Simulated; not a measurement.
Values are calculated unless marked as measured or tabulated.
All-electron atom: Bk65+ in [Ar] 3d10 4s2 4p2. Level of theory: Dirac Kohn-Sham, BLYP, spin-unpolarised, spherical densities, finite nucleus; open shells are shared between the two j in proportion to 2j + 1; Fermi nuclear charge, rms radius 5.82 fm (estimated from 0.836 A^(1/3) + 0.57 fm) (a radial shooting solver on a logarithmic mesh with Libxc functionals).

Normalised radial functions P(r) = r R(r) (large component), r in bohr:

```
   r/bohr * 3p3/2, o 3d3/2, + 4p3/2 (the largest magnitude, 2.92, reaches the edge; | marks zero, & curves that meet)
 0.001188                             &
 0.001329                             &
 0.001499                             &
  0.00169                             &
 0.001905                             &
 0.002148                             &*
 0.002403                             &*
 0.002709                             &*
 0.003055                             o&
 0.003444                             o&
 0.003852                             o&
 0.004343                             o+*
 0.004897                             o+*
 0.005521                             o +*
 0.006225                             o +*
 0.006963                             o + *
 0.007851                             o  + *
 0.008852                             o  + *
 0.009981                             |o  + *
  0.01125                             |o   + *
  0.01259                             |o   +   *
  0.01419                             |o    +   *
    0.016                             | o    +   *
  0.01804                             | o     +    *
  0.02034                             |  o    +     *
  0.02275                             |   o    +     *
  0.02565                             |    o   +      *
  0.02892                             |     o   +     *
  0.03261                             |       o+      *
  0.03677                             |        +o    *
  0.04113                             |      +    o *
  0.04637                             |    +     *  o
  0.05228                             |  +    *        o
  0.05895                             +  *               o
  0.06646                         + * |                     o
  0.07434                     *+      |                       o
  0.08382               *   +         |                         o
   0.0945          *      +           |                          o
   0.1066      *         +            |                          o
   0.1201   *             +           |                         o
   0.1344  *                +         |                       o
   0.1515   *                    +    |                     o
   0.1708      *                      |+                o
   0.1926          *                  |       +     o
   0.2154              *              |          o  +
   0.2429                   *         |       o         +
   0.2739                      *      |    o               +
   0.3088                         *   |  o                +
   0.3482                           * |o               +
   0.3894                            *|o            +
   0.4391                             &        +
    0.495                             &     +
   0.5582                             &  +
   0.6293                             &+
   0.7039                             &+
   0.7936                             &
   0.8948                             &
```

3p3/2: eigenvalue -8761.5 eV, 1 radial node at r = 0.0631 bohr, <r> = 0.143 bohr, 90 % of the charge inside 0.213 bohr. 3d3/2: eigenvalue -8215.8 eV, 0 radial nodes, <r> = 0.123 bohr, 90 % of the charge inside 0.189 bohr. 4p3/2: eigenvalue -4496.6 eV, 2 radial nodes at r = 0.0586, 0.167 bohr, <r> = 0.284 bohr, 90 % of the charge inside 0.406 bohr.

The calculation behind this took 0.11 s of wall time on one thread (processor not recorded).
